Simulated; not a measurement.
`CC[O][Zn][Cl]` + CH₃OH → `C[O][Zn][Cl]` + ethanol  (ligand exchange at a Zn–O bond)

Isolated molecules relaxed with PBE0-D4/def2-TZVP; ΔE leaves out vibrations. CCSD(T)/CBS is the MP2 limit (def2-TZVPP, def2-QZVPP) plus CCSD(T) − MP2 in def2-TZVPP, frozen cores. This one scheme is used for every species. DFT in def2-TZVPP. B3LYP here is the variant with VWN-RPA as its local correlation; programs differ in this. Scalar relativity is left out up to krypton. Each species was taken in one conformer, which may not be the lowest.

`CC[O][Zn][Cl]`:

Cartesian coordinates in Å:
```
C 1.273 -0.405 -0.889
C -0.088 0.091 -0.456
O -0.197 -0.036 0.943
Zn -1.594 0.408 1.923
Cl -3.165 0.886 3.206
H 2.061 0.178 -0.408
H 1.402 -1.452 -0.608
H 1.387 -0.318 -1.973
H -0.211 1.138 -0.769
H -0.868 -0.489 -0.969
```

CH₃OH:

Cartesian coordinates in Å:
```
C -0.064 -0.345 -0.062
O 0.681 0.851 -0.032
H 0.584 -1.115 -0.481
H -0.955 -0.267 -0.697
H -0.375 -0.669 0.939
H 0.129 1.545 0.332
```

`C[O][Zn][Cl]`:

Cartesian coordinates in Å:
```
C 0.184 -0.051 -1.098
O -0.734 0.260 -0.084
Zn -0.456 0.139 1.653
Cl -0.282 0.051 3.728
H -0.298 0.131 -2.064
H 1.087 0.572 -1.057
H 0.498 -1.102 -1.078
```

`CCO`:

```xyz
9

C     0.397   -0.822    0.011
C     0.107    0.660   -0.090
O    -1.259    0.938   -0.317
H     1.468   -1.001    0.137
H     0.063   -1.342   -0.889
H    -0.114   -1.266    0.871
H     0.639    1.092   -0.941
H     0.466    1.178    0.811
H    -1.767    0.563    0.407
```

| level | ΔE (kJ/mol) |
| --- | --- |
| B3LYP-D4 | 2.0 |
| BHLYP-D4 | 2.1 |
| PBE-QIDH | 2.0 |
| BLYP | 1.0 |
| r2SCAN0 | 1.2 |
| CAM-B3LYP | 1.2 |
| CCSD(T)/def2-TZVPP | 2.7 |
| MP2/CBS(def2) | 3.4 |

Q: What does CCSD(T)/CBS give? (Estimate.)

A: the program gave: +2.9 kJ/mol. The listed levels differ from it by -0.9, -0.8, -0.9, -1.9, -1.7, -1.7, -0.2, 0.5 kJ/mol.

Largest T1 diagnostic among the species: 0.015.

Leaving LDA and LC-ωPBE aside and taking each functional with its dispersion term where it has one, the values, not all of them listed here, spread over 0.7 kJ/mol, from PBE-D4 to BHLYP-D4.

CCSD(T)/CBS has its own doubt, a few kJ/mol, so smaller differences from it don't rank the levels.

Wall-clock times of runs on species here (6 to 10 atoms): PBE-D4/def2-TZVPP single point (4 runs), 1.4 to 3.4 s each on 2 to 4 threads; LC-wPBE/def2-TZVPP single point (2 runs), 1.6 to 3.5 s each on 4 threads; B3LYP-D4/def2-TZVPP single point (4 runs), 1.6 to 7.5 s each on 2 to 4 threads; MP2/def2-QZVPP single point, 15 s on 2 threads; PBE0-D4/def2-TZVP relaxation (4 runs), 6 to 59 s each on 2 to 4 threads; CCSD(T)/def2-QZVPP single point, 87 s on 2 threads. They ran on AMD EPYC 7R43 or Arm Neoverse V1 (where recorded). Some hosts were shared, so the times are rough. The program was a development build.
